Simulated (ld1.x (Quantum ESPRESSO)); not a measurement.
Pseudopotential generation for magnesium: TM, PBE, scalar-relativistic.

* Element: Mg (Z = 12)
* Generator: ld1.x (Quantum ESPRESSO) 7.5
* Type: norm-conserving Troullier–Martins (Kleinman–Bylander form)
* Functional: PBE
* Relativity: scalar-relativistic
* Frozen core: [He]
* Valence charge: 10
* Reference configuration: 2s2 2p6 3s2 3p0
* Partial waves: 2p (bound): rc 0.65 bohr; 3d channel at 0.35 Ry: rc 0.70 bohr; 2s (bound): rc 0.60 bohr
* Local potential: the s channel
* Core correction: none

Occupied shells without a wave of their own: 3s. They enter only through the test configuration that unscreens the potential.

All-electron outer shells of the reference configuration (PBE, scalar-relativistic, ld1.x):

| shell | level (eV) | outermost node (bohr) | outermost maximum (bohr) |
| --- | --- | --- | --- |
| 1s | -1259.65 | – | 0.09 |
| 2s | -79.85 | 0.18 | 0.54 |
| 2p | -46.61 | – | 0.48 |
| 3s | -4.70 | 0.90 | 2.56 |
| 3p | -1.33 | 0.96 | 3.46 |

Calculated quality:

| Item | Value |
| --- | --- |
| Cutoffs needed | over 300 Ry and over 300 Ry (the cutoffs (Ry, on a coarse ladder) from which the occupation-weighted sum of valence levels, in a spherical-Bessel basis at the reference potential, stays within 10 and 1 mRy of its value at 400 Ry) |
| Ghost test | no extra level below or beside the all-electron valence levels (p, d, s, f tested) (spherical-Bessel basis up to 400 Ry, 20 bohr box) |
| Largest excitation error | -38 meV (all-electron minus pseudo) for 2s2 2p6 3s0 3p0, out of 7 test configurations |

Generation and tests took about 1.3 s on one core of a shared server CPU.
